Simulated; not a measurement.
**Molecular dynamics of LiH16ClO8**

The input (input.yaml):

```yaml
accuracy: low
crystal:
  lattice:
    - [6.346295, 0.0, 0.0]
    - [0.0, 6.346295, 0.0]
    - [0.0, 0.0, 6.346295]
  atoms:
    - { symbol: O, position: [0.27786394, 0.35679809, 0.12844196] }
    - { symbol: H, position: [0.33492522, 0.45782844, 0.23042724] }
    - { symbol: H, position: [0.38412747, 0.24251346, 0.13021073] }
    - { symbol: O, position: [0.74721222, 0.54371673, 0.91149414] }
    - { symbol: H, position: [0.82503124, 0.63373168, 0.80900393] }
    - { symbol: H, position: [0.80347472, 0.40067904, 0.8892501] }
    - { symbol: O, position: [0.31370178, 0.52030626, 0.72689821] }
    - { symbol: H, position: [0.46736847, 0.52211293, 0.73168768] }
    - { symbol: H, position: [0.28223656, 0.44916084, 0.86300915] }
    - { symbol: O, position: [0.94496122, 0.81078021, 0.5989994] }
    - { symbol: H, position: [0.9087521, 0.96300451, 0.58714946] }
    - { symbol: H, position: [0.85381984, 0.74671154, 0.4899796] }
    - { symbol: O, position: [0.11910796, 0.84802568, 0.03084193] }
    - { symbol: H, position: [0.1476782, 0.95697374, 0.13884462] }
    - { symbol: H, position: [0.05873498, 0.7288677, 0.10635835] }
    - { symbol: O, position: [0.62696289, 0.6463849, 0.32726363] }
    - { symbol: H, position: [0.67078878, 0.63034419, 0.17673286] }
    - { symbol: H, position: [0.66810864, 0.50368439, 0.38881685] }
    - { symbol: O, position: [0.57303614, 1.03929404, 0.14174202] }
    - { symbol: H, position: [0.53925732, 0.91529576, 0.23555447] }
    - { symbol: H, position: [0.68208667, 1.1145275, 0.22969436] }
    - { symbol: O, position: [0.45312364, 0.00160138, 0.72649193] }
    - { symbol: H, position: [0.55208318, 0.07809235, 0.63278199] }
    - { symbol: H, position: [0.52372882, 0.00488851, 0.86585759] }
    - { symbol: Li, position: [0.22129232, 0.80519608, 0.73490429] }
    - { symbol: Cl, position: [0.82461582, 0.25008988, 0.47434343] }
basis:
  ecutwfc: 420.0
kpoints:
  mp_grid: { grid: [1, 1, 1] }
hamiltonian:
  xc: pbe
scf:
  occupations: { method: fermi_dirac, width: 0.02 }
  lower_state_search: "off"
md:
  timestep: 0.5
  n_steps: 300
  ensemble: nvt_langevin
  temperature: 350.0
  initial_velocities: maxwell_boltzmann
  seed: 654089
  friction: 0.02
```

Command:

```bash
$ dft run input.yaml --threads 1 --pin off --max-ram 3072MiB --backend cpu --events-out ev --progress --plain --runs-dir out
```

It starts from a partly relaxed structure (largest force component 0.94 eV/Å).

Output, in part (step lines):

```
md step     0: t =     0.00 fs  T =   336.5 K  F+E_penalty+E_count = -6084.51781043 eV  E_kin = 1.131025 eV  (8 SCF iters)
md step     1: t =     0.50 fs  T =   324.8 K  F+E_penalty+E_count = -6084.48145110 eV  E_kin = 1.091488 eV  (8 SCF iters)
md step     2: t =     1.00 fs  T =   299.5 K  F+E_penalty+E_count = -6084.39884318 eV  E_kin = 1.006597 eV  (8 SCF iters)
md step     3: t =     1.50 fs  T =   272.6 K  F+E_penalty+E_count = -6084.30150475 eV  E_kin = 0.916268 eV  (7 SCF iters)
md step     4: t =     2.00 fs  T =   261.9 K  F+E_penalty+E_count = -6084.23029187 eV  E_kin = 0.880161 eV  (7 SCF iters)
md step     5: t =     2.50 fs  T =   239.3 K  F+E_penalty+E_count = -6084.21214629 eV  E_kin = 0.804350 eV  (5 SCF iters)
md step     6: t =     3.00 fs  T =   248.8 K  F+E_penalty+E_count = -6084.24427312 eV  E_kin = 0.836316 eV  (6 SCF iters)
md step     7: t =     3.50 fs  T =   250.5 K  F+E_penalty+E_count = -6084.29927766 eV  E_kin = 0.841928 eV  (6 SCF iters)
[... lines left out ...]
md step   300: t =   150.00 fs  T =   353.8 K  F+E_penalty+E_count = -6083.79100310 eV  E_kin = 1.188956 eV  (8 SCF iters)
```

The steps, from the saved trajectory:

| time (fs) | T (K) | potential energy less start (eV) |
| --- | --- | --- |
| 0.0 | 337 | 0.000 |
| 5.0 | 277 | 0.181 |
| 10.0 | 247 | 0.350 |
| 15.0 | 248 | 0.544 |
| 20.0 | 256 | 0.476 |
| 25.0 | 311 | 0.581 |
| 30.0 | 307 | 0.650 |
| 35.0 | 294 | 0.600 |
| 40.0 | 248 | 0.647 |
| 45.0 | 292 | 0.485 |
| 50.0 | 233 | 0.629 |
| 55.0 | 312 | 0.562 |
| 60.0 | 345 | 0.546 |
| 65.0 | 323 | 0.717 |
| 70.0 | 351 | 0.704 |
| 75.0 | 319 | 0.998 |
| 80.0 | 415 | 0.867 |
| 85.0 | 367 | 1.004 |
| 90.0 | 425 | 0.747 |
| 95.0 | 330 | 0.934 |
| 100.0 | 342 | 0.949 |
| 105.0 | 386 | 1.035 |
| 110.0 | 415 | 0.815 |
| 115.0 | 349 | 0.983 |
| 120.0 | 385 | 0.834 |
| 125.0 | 336 | 0.964 |
| 130.0 | 325 | 1.020 |
| 135.0 | 387 | 0.902 |
| 140.0 | 403 | 0.918 |
| 145.0 | 350 | 0.856 |
| 150.0 | 354 | 0.727 |

All steps were run. A run of 0.15 ps of so small a system gives no equilibrium averages. Limits of this set-up: coarse k mesh, low accuracy level.

Mean squared displacements from the first frame to the last, about the centre of mass: O 0.20 Å², H 0.71 Å², Li 0.23 Å², Cl 0.06 Å².

Last frame:

```xyz
26
Lattice="6.3463 0.0000 0.0000 0.0000 6.3463 0.0000 0.0000 0.0000 6.3463" Properties=species:S:1:pos:R:3
O 1.604 1.841 0.807
H 0.882 1.514 1.375
H 2.355 1.168 0.805
O 5.235 3.171 5.796
H 5.290 3.890 5.157
H 5.653 2.420 5.388
O 2.305 3.738 4.926
H 3.139 3.503 5.436
H 1.639 3.188 5.353
O 6.014 5.028 3.901
H 5.868 5.936 3.611
H 6.150 4.488 3.155
O 0.715 5.121 0.321
H -0.136 5.582 0.626
H 0.506 4.183 0.254
O 3.881 4.103 1.596
H 4.516 3.514 1.078
H 2.962 3.693 1.706
O 4.106 6.579 0.700
H 3.874 5.707 1.070
H 4.548 6.998 1.554
O 2.718 0.317 4.419
H 3.280 0.768 3.783
H 3.214 0.365 5.282
Li 1.376 5.501 4.797
Cl 5.620 1.596 2.974
```

The run took 6.5 min on 1 thread of Arm Neoverse V2 (shared host), peak memory 0.4 GiB.
